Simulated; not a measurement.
Species: Bk56+. Configuration: [Kr] 4d5.

All-electron calculation, Dirac Kohn-Sham, PBE, spin-unpolarised, spherical densities, point nucleus; open shells are shared between the two j in proportion to 2j + 1. Program: a radial shooting solver on a logarithmic mesh with Libxc functionals.

Energy parts (hartree):
| part | energy |
|---|---|
| total | -29829.5415 |
| kinetic | 38444.1813 |
| electron-nucleus | -73582.3191 |
| Hartree | 5710.9498 |
| exchange-correlation | -402.3534 |

Orbitals (lengths in bohr, moments of r in powers of bohr):
| orbital | occ. | eigenvalue (hartree) | <r> | <r^2> | small-component weight |
|---|---|---|---|---|---|
| 1s1/2 | 2 | -4963.831 | 0.01257 | 0.0002239 | 1.45e-01 |
| 2s1/2 | 2 | -1036.897 | 0.05191 | 0.003267 | 3.45e-02 |
| 2p1/2 | 2 | -1005.036 | 0.04173 | 0.002226 | 3.46e-02 |
| 2p3/2 | 4 | -821.0423 | 0.05266 | 0.003382 | 2.86e-02 |
| 3s1/2 | 2 | -346.3108 | 0.1343 | 0.02078 | 1.22e-02 |
| 3p1/2 | 2 | -332.2741 | 0.1257 | 0.01855 | 1.21e-02 |
| 3p3/2 | 4 | -288.1864 | 0.1444 | 0.02422 | 1.04e-02 |
| 3d3/2 | 4 | -267.1803 | 0.1240 | 0.01797 | 1.02e-02 |
| 3d5/2 | 6 | -258.4625 | 0.1294 | 0.01944 | 9.82e-03 |
| 4s1/2 | 2 | -159.2851 | 0.2722 | 0.08366 | 5.31e-03 |
| 4p1/2 | 2 | -152.9930 | 0.2674 | 0.08137 | 5.22e-03 |
| 4p3/2 | 4 | -138.5206 | 0.2953 | 0.09895 | 4.65e-03 |
| 4d3/2 | 2 | -129.1690 | 0.2822 | 0.09139 | 4.47e-03 |
| 4d5/2 | 3 | -126.2956 | 0.2897 | 0.09607 | 4.34e-03 |

The highest occupied level is 4d5/2 at -3436.7 eV. The density falls to 0.001 e/bohr^3 at r = 0.80 bohr. Summed over all electrons, <r^2> = 1.586 bohr^2, which gives a Langevin (diamagnetic) susceptibility term of -1.26 x 10^-6 cm^3/mol.

The calculation behind this took 0.1 s of wall time on one thread (processor not recorded).
